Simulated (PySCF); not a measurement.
Two species compared at the same levels of theory.

First species: C7H7NSSi.
InChI=1S/C7H7NSSi/c9-5-7(10)6-1-3-8-4-2-6/h1-4H,10H3

Second species: C4H15FSi3.
SMILES with atom numbers: `[F:1][CH2:2][CH2:3][C:4]([SiH3:5])([SiH3:6])[CH2:7][SiH3:8]` (hydrogens: H9, H10 on C2; H11, H12 on C3; H13, H14, H15 on Si5; H16, H17, H18 on Si6; H19, H20 on C7; H21, H22, H23 on Si8)

Cartesian coordinates in Å at the GFN2-xTB level; atoms count from 1:
```xyz
23
C4H15FSi3 angstrom
F      0.7568    0.3266    2.6041
C      1.6432   -0.0684    1.6288
C      0.9505   -0.8176    0.4969
C      0.1509    0.0367   -0.4953
Si    -0.5539   -1.1536   -1.8228
Si     1.2741    1.3151   -1.3836
C     -0.9704    0.8232    0.2036
Si    -2.2992   -0.1256    1.1870
H      2.3682   -0.7174    2.1332
H      2.1460    0.8364    1.2751
H      0.2961   -1.5655    0.9540
H      1.7327   -1.3545   -0.0467
H      0.5569   -1.6712   -2.6290
H     -1.2236   -2.2936   -1.1931
H     -1.4917   -0.4340   -2.6833
H      1.6121    2.4382   -0.5027
H      2.5147    0.6700   -1.8208
H      0.5564    1.8622   -2.5350
H     -0.5244    1.5502    0.8881
H     -1.4927    1.4175   -0.5532
H     -1.7418   -0.9875    2.2272
H     -3.1638    0.8794    1.8110
H     -3.1015   -0.9398    0.2667
```

Levels: PBE0/pcSseg-1 for dipole moment, HOMO energy, LUMO energy and HOMO–LUMO gap; GFN2-xTB for rotational constant A and rotational constant C. Geometries: GFN2-xTB. All species are isolated and taken at one optimised geometry, non-relativistic unless stated. Electronic properties by PySCF.

Dipoles, sizes and rotational constants follow the conformer. The torsions of the flexible species, by atom-mapped SMILES:
- `[SiH3:1][C:2](=[C:3]=[S:4])[c:5]1[cH:6][cH:7][n:8][cH:9][cH:10]1`: Si1–C2–C5–C6 0°
- `[F:1][CH2:2][CH2:3][C:4]([SiH3:5])([SiH3:6])[CH2:7][SiH3:8]`: F1–C2–C3–C4 76°, C2–C3–C4–Si5 178°, C3–C4–C7–Si8 -58°

Values for the first species:

| Item | Value |
| --- | --- |
| Dipole moment | 2.45 D |
| HOMO energy | -6.62 eV |
| LUMO energy | -2.51 eV |
| HOMO–LUMO gap | 4.11 eV |
| Rotational constant A | 1.596 GHz |
| Rotational constant C | 0.454 GHz |

Task: Estimate the same properties for the second species, and the change in each.

Result: 
```csv
property,first,second,second less first
dipole moment,2.45 D,1.45 D,-1.00 D
HOMO energy,-6.62 eV,-7.63 eV,-1.01 eV
LUMO energy,-2.51 eV,0.20 eV,+2.71 eV
HOMO–LUMO gap,4.11 eV,7.83 eV,+3.72 eV
rotational constant A,1.596 GHz,1.139 GHz,-0.457 GHz
rotational constant C,0.454 GHz,0.688 GHz,+0.234 GHz
```

On the first: A dipole of 2.45 D is allowed in Cs, and pure rotational transitions are dipole-allowed. The dipole matches unit charges of opposite sign 0.51 Å apart (1 e·Å = 4.8032 D).

On the second: A dipole of 1.45 D is allowed in C1, and pure rotational transitions are dipole-allowed. The dipole matches unit charges of opposite sign 0.30 Å apart (1 e·Å = 4.8032 D).

Of two timed runs behind this (PBE0/pcSseg-1 NMR shielding; inputs of 17 to 23 atoms), the shorter took 24 s of wall time and the longer 67 s, on one thread of AMD EPYC 9R45 or Arm Neoverse V2. The hosts were shared with other jobs.
